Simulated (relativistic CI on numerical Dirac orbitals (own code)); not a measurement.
**Hyperfine structure of Ac42+, mass number 227**

Calculated at this level of theory: Dirac-Coulomb-Breit CI, orbitals from a KLI potential per configuration, model QED (radiative potential, 1s self-energy scaled to tabulated hydrogen-like ionisation energies), unscaled Slater integrals (own radial code, finite nucleus).

Configurations in the expansion (outside the closed core [Ar] 3d10): 4s²4p⁶4d¹⁰4f, 4s²4p⁶4d⁹4f², 4s²4p⁶4d¹⁰5s, 4s²4p⁵4d¹⁰4f², 4s²4p⁶4d¹⁰5p, 4s4p⁶4d¹⁰4f², 4s²4p⁴4d¹⁰4f³, 4s²4p⁶4d¹⁰5d, 4s²4p⁶4d⁹4f5s, 4s²4p⁶4d⁸4f²5s, 4s²4p⁶4d¹⁰5f, 4s²4p⁶4d⁹5s², 4s²4p⁶4d⁹4f5p, 4p⁶4d¹⁰4f³, 4s²4p⁶4d⁹5s5p, 4s²4p⁶4d¹⁰5g. Levels of other configurations are missing.

Nuclear spin I = 3/2, μ = 1.1 μN, Q = 1.74 b (tables of Stone and Pyykkö). The electronic factors are computed for point nuclear moments, without core polarisation or the Bohr-Weisskopf and QED corrections.

| Level | E (cm⁻¹) | A (MHz) | B (MHz) |
| --- | --- | --- | --- |
| 4s²4p⁶4d¹⁰4f ²F°5/2 | 0 | 8040 | 20100 |
| 4s²4p⁶4d¹⁰4f ²F°7/2 | 100622 | 4297 | 22200 |
| 4s²4p⁶4d⁹4f² ⁴F3/2 | 2162844 | 2687 | -3730 |
| 4s²4p⁶4d⁹4f² ⁴P1/2 | 2272545 | 25460 |  |

Levels with J = 0, under 50 % of one LS term, or S terms without an open s electron are left out. Small factors come from cancelling terms and can be off by tens of per cent or more.

At this charge energies of transitions that change n are usually good to better than 1 %, and those within a shell (Δn = 0) to a few per cent.

Question: Give the hyperfine levels of 4s²4p⁶4d¹⁰4f ²F°5/2 relative to its centre of gravity.

Answer: With K = F(F + 1) − I(I + 1) − J(J + 1), E = AK/2 + B[¾K(K + 1) − I(I + 1)J(J + 1)]/[2I(2I − 1)J(2J − 1)]: F = 1: -28110, F = 2: -28140, F = 3: -13090, F = 4: 35180 MHz.

LS names give the leading component of a level, which can be under half, so a name can repeat, a term be missing and a line seem to break the LS rules.

Time and hardware: the calculation behind this took 1.2 s on one thread (processor not recorded).
